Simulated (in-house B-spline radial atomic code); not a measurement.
# Binding energies in Lr VIII (Lr7+)

NIST's tabulated ground configuration is [Rn] 5f10; each binding energy is the energy of the ion with one electron taken from that subshell, relaxed, less that of the parent. Computed with a B-spline radial code for spherical atoms: Dirac-Hartree-Fock, average of configuration, Fermi nucleus of rms radius 5.94651 fm. Energies include first-order Breit, QED and recoil terms.

```tsv
subshell	X-ray name	binding energy (eV)	-ε (eV)	relaxation (eV)
1s	K	153077	154296.8	115.1
2s	L1	30214.1	30446.2	67.8
2p1/2	L2	29224.5	29467.1	74.7
2p3/2	L3	22480.1	22631.4	65.8
3s	M1	8058.4	8132.7	38.3
3p1/2	M2	7605.2	7681.4	40.3
3p3/2	M3	5994	6047.1	35.4
3d3/2	M4	5301.9	5354.4	39.6
3d5/2	M5	5003.1	5050.2	38.1
4s	N1	2308.2	2335.5	18.0
4p1/2	N2	2095.8	2123.1	18.3
4p3/2	N3	1648.8	1668.5	15.8
4d3/2	N4	1317.8	1336.4	16.3
4d5/2	N5	1239.8	1256.8	15.6
5s	O1	640.5	649.8	6.9
5p1/2	O2	549.3	558.1	6.6
5p3/2	O3	431.5	437.5	5.3
5d3/2	O4	295.6	300.5	4.6
5d5/2	O5	277.8	282.1	4.3
6s	P1	180.7	182.4	1.1
6p1/2	P2	147.3	148.7	1.0
5f	-	122.9	125.5	2.8
6p3/2	P3	122	122.7	0.6
```

Relaxation = -ε minus the binding energy without Breit, QED and recoil terms.

Emission lines follow as differences of binding energies, with λ = 12398.42 eV·Å / E:

```tsv
line	holes	energy (eV)	wavelength (Å)
K-L3	1s → 2p3/2	130597.1	0.094936
K-L2	1s → 2p1/2	123852.7	0.10011
K-M3	1s → 3p3/2	147083.2	0.084295
L3-M5	2p3/2 → 3d5/2	17477.0	0.70941
L2-M4	2p1/2 → 3d3/2	23922.6	0.51827
L1-M3	2s → 3p3/2	24220.1	0.51191
L3-M1	2p3/2 → 3s	14421.7	0.85971
L2-N4	2p1/2 → 4d3/2	27906.7	0.44428
```

(1) What screening constant σ does Moseley's law, E = (3/4)·13.6057 eV·(Z - σ)², need for K-L3?

Moseley's non-relativistic formula needs a falling, then negative, screening constant for heavy elements, because relativity binds the 1s electron more strongly than the formula allows.

(2) What does it cost to remove both a 1s and a 5d3/2 electron?

(3) What does it cost to remove both a 1s and a 5p1/2 electron?

(4) What does it cost to remove both a 3d3/2 and a 5s electron?

## Answers

(1) σ = -10.13.

(2) 153400 eV, which is 32.19 eV more than the two single binding energies together.

(3) 153670 eV, which is 42.5 eV more than the two single binding energies together.

(4) 5978.7 eV, which is 36.31 eV more than the two single binding energies together.

Cost: 39 timed runs behind this needed 1.3 to 1.6 s of wall time each (median 1.3 s), on one thread (processor not recorded).
